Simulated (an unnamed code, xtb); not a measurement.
**Two isomers of C5H4N2Se**

Structure X: `Cc1cn[se]c1C#N`, a singlet. Structure Y: `N#Cc1cc[se]c1N`, a singlet. Both are isolated molecules in the gas phase, relaxed with B3LYP/def2-SVP; the shapes shown needn't be the lowest conformers.

X (Å):

```tsv
atom	x (Å)	y (Å)	z (Å)
C	0.1545	-2.4802	-0.3146
C	0.2564	-1.0241	-0.6660
C	0.5772	-0.5466	-1.9868
C	0.0612	0.0300	0.2067
C	-0.2678	-0.0471	1.5832
N	0.6495	0.7364	-2.2258
N	-0.5377	-0.0931	2.7137
Se	0.2980	1.6645	-0.7047
H	-0.0914	-2.6249	0.7463
H	1.1042	-3.0008	-0.5211
H	-0.6246	-2.9753	-0.9177
H	0.7678	-1.2352	-2.8201
```

Y (Å):

```xyz
12

C    -1.4491   -0.9589   -1.3945
C    -0.3525   -0.7789   -0.5052
C    -0.3885    0.0211    0.6977
C     0.7604    0.0445    1.4198
C     0.8666   -1.4086   -0.7502
N    -2.3130   -1.1456   -2.1525
N     1.1897   -2.1735   -1.8306
Se    2.1132   -0.9946    0.6064
H    -1.2894    0.5589    0.9990
H     0.9581    0.5640    2.3554
H     0.4320   -2.4513   -2.4473
H     1.9668   -2.8189   -1.7733
```

Problem. Estimate E(Y) − E(X) at the level CCSD(T)/def2-SVP + ΔMP2/def2-TZVPP.

Solution. Too close to call at this level: CCSD(T)/def2-SVP + ΔMP2/def2-TZVPP gives E(Y) − E(X) = −1.87 kcal/mol.

How the difference moves with the method:

```csv
level,geometry,E(Y) − E(X) (kcal/mol),departure from the last row (kcal/mol),"job, with rough time for the two"
GFN2-xTB,GFN2-xTB,+8.91,+10.77,optimisation
HF/STO-3G,GFN2-xTB,+4.73,+6.60,"single point, 0.62 s"
r2SCAN-D4/def2-SVP,GFN2-xTB,−5.86,−3.99,"single point, 4.9 s"
B3LYP/def2-SVP,B3LYP/def2-SVP,−4.36,−2.49,"optimisation, 2.7 min"
HF/def2-SVP,B3LYP/def2-SVP,−9.28,−7.41,part of the CCSD(T) run
MP2/def2-SVP,B3LYP/def2-SVP,−1.61,+0.26,part of the CCSD(T) run
CCSD(T)/def2-SVP,B3LYP/def2-SVP,−1.82,+0.04,single point
CCSD(T)/def2-SVP + ΔMP2/def2-TZVPP,B3LYP/def2-SVP,−1.87,,"single point, 2.2 min"
```

As drawn, Y has 1 C∷C, 1 C∷Se, 1 C–N, 2 N–H in place of 1 C–C, 1 C∷N, 1 N∷Se, 2 C–H (∷ is an aromatic bond).

GFN2-xTB, HF/STO-3G put the two in the other order. The largest departure from CCSD(T)/def2-SVP + ΔMP2/def2-TZVPP is that of GFN2-xTB, 10.77 kcal/mol. The last row adds to CCSD(T) the change of the MP2 difference between the two basis sets, here −0.04 kcal/mol.

With thermal terms from frequencies at re-optimised GFN2-xTB minima (ideal gas, soft modes damped towards free rotors, one conformer each, 298.15 K, 1 atm): on the last row, ΔE + ΔZPE = −2.16, ΔH = −2.18, ΔG = −1.72 kcal/mol.

The correlated steps freeze 16 core orbitals; the filled d shell of Se is correlated, in a basis made for valence electrons. Run with the unnamed code, xtb 6.7.1; the last row on 4 threads of Arm Neoverse V1 on a shared host.
